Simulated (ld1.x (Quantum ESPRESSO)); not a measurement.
## PBE PAW dataset for barium (Ba), scalar-relativistic all-electron reference.

ld1.x (Quantum ESPRESSO) 7.5 input, shortened:

```
&input
   title='Ba', zed=56., rel=1, dft='PBE', iswitch=3,
   config='[Xe] 5d0 6s2 6p0'
 /
 &inputp
   pseudotype=3, lpaw=.true., tm=.true., lloc=-1, rcloc=3.45,
   nlcc=.true., rcore=2.05,
   which_augfun='GAUSS', rmatch_augfun=2.60
 /
6
6S  1  0   2.00   0.00  3.50  4.80  0.0
6S  1  0   0.00   0.50  3.50  4.80  0.0
6P  2  1   0.00   0.00  3.00  3.75  0.0
6P  2  1   0.00   1.90  3.00  3.75  0.0
5D  3  2   0.00   0.00  3.50  4.55  0.0
5D  3  2   0.00   3.10  3.50  4.55  0.0
 &test
   configts(1)='5d0 6s2 6p0'
 /
```

All-electron outer shells of the reference configuration (PBE, scalar-relativistic, ld1.x):

| shell | level (eV) | outermost node (bohr) | outermost maximum (bohr) |
| --- | --- | --- | --- |
| 5s | -33.67 | 0.80 | 1.47 |
| 5p | -18.74 | 0.86 | 1.67 |
| 6s | -3.23 | 1.97 | 4.16 |
| 5d | -2.02 | 1.00 | 2.49 |
| 6p | -1.24 | 2.36 | 5.40 |

Q: Does the generator finish with these settings?

A: No. ld1.x (Quantum ESPRESSO) 7.5 stopped with "new_paw_hamiltonian: negative rho": the spherical valence density built from the smooth waves and the augmentation charge turned negative at some radius.

Timing: the calculation behind this lasted 0.15 s of wall time on one thread (processor not recorded).
